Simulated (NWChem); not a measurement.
```csv
,SMILES,formula,geometry optimised at
A,C(=C)[Si@H](F)Cl,C2H4ClFSi,PBE0/def2-SVP
B,CC(C)F,C3H7F,PBE0/def2-SVP
C,[WH]([F])([F])([F])([F])[F],WHF5,PBE0/def2-SVP
D,[Se]=[Sn],"SnSe, singlet",PBE0/def2-SVP
```

**Question.** Rank by dipole moment, lowest first, as NWChem gives it at B3LYP/def2-SVP; def2 core potentials past Kr. Flexible species stand in one conformer each, which need not be the lowest.

**Answer.** C (0.08 D), B (1.74 D), A (2.08 D), D (2.70 D)
